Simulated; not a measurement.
Results of a calculation; reference values are marked as such.
Ionisation ladder of neptunium, from Np V to Np XVII. Each ion is in the ground configuration listed by NIST, and IE = E(next ion) - E(this ion). Code: a radial shooting solver on a logarithmic mesh with Libxc functionals. Model: non-relativistic Kohn-Sham, r2SCAN, spin-polarised, spherical densities, point nucleus; open shells are filled with parallel spins first (spin-orbit coupling, left out, can overturn this in heavy ions); meta-GGA in the generalised Kohn-Sham scheme; relativity is left out, which matters for an element this heavy.

| species | configuration | E (hartree) | IE, Delta-SCF (eV) | -e(HOMO) (eV) | HOMO | IE, NIST (eV) | kind | error (eV) |
|---|---|---|---|---|---|---|---|---|
| Np V | [Rn] 5f3 | -26333.3870 | 57.697 | 49.655 | 5f up | 48 | theory | +9.697 |
| Np VI | [Rn] 5f2 | -26331.2667 | 74.413 | 65.902 | 5f up | 65 | theory | +9.413 |
| Np VII | [Rn] 5f1 | -26328.5321 | 91.994 | 83.068 | 5f up | 92 | theory | -0.006 |
| Np VIII | [Hg] 5f1 6p5 | -26325.1514 | 104.51 | 98.221 | 5f up | 107 | theory | -2.5 |
| Np IX | [Hg] 5f1 6p4 | -26321.3106 | 116.89 | 110.75 | 6p down | 121 | theory | -4.1 |
| Np X | [Hg] 5f1 6p3 | -26317.0151 | 135.45 | 128.64 | 6p up | 136 | theory | -0.6 |
| Np XI | [Hg] 5f1 6p2 | -26312.0374 | 155.99 | 142.25 | 6p up | 151 | theory | +5.0 |
| Np XII | [Hg] 6p2 | -26306.3051 | 165.70 | 158.76 | 6p up | 179 | theory | -13.3 |
| Np XIII | [Hg] 6p1 | -26300.2158 | 179.35 | 172.60 | 6p up | 196 | theory | -16.7 |
| Np XIV | [Hg] | -26293.6249 | 212.84 | 206.23 | 6s | 233 | theory | -20.2 |
| Np XV | [Xe] 4f14 5d10 6s1 | -26285.8033 | 229.81 | 223.09 | 6s up | 252 | theory | -22.2 |
| Np XVI | [Xe] 4f14 5d10 | -26277.3579 | 364.04 | 351.05 | 5d | 355 | theory | +9.0 |
| Np XVII | [Xe] 4f14 5d9 | -26263.9796 | 390.24 | 377.09 | 5d down | 382 | theory | +8.2 |

Reference values: NIST Atomic Spectra Database (exp. = measured, semi-emp. = semi-empirical, theory = theoretical value adopted there). The ionisation energy per charge of the ion left behind rises most, in proportion, at Np XVI ([Xe] 4f14 5d10), from 15.321 to 22.753 eV. Relativity is left out here, which matters for elements this heavy. Open shells are spherical and high-spin; term and fine-structure splittings are not resolved.

Time and hardware: 14 timed runs behind this took 0.26 to 5.8 s of wall time each (median 0.29 s), on one thread (processor not recorded).
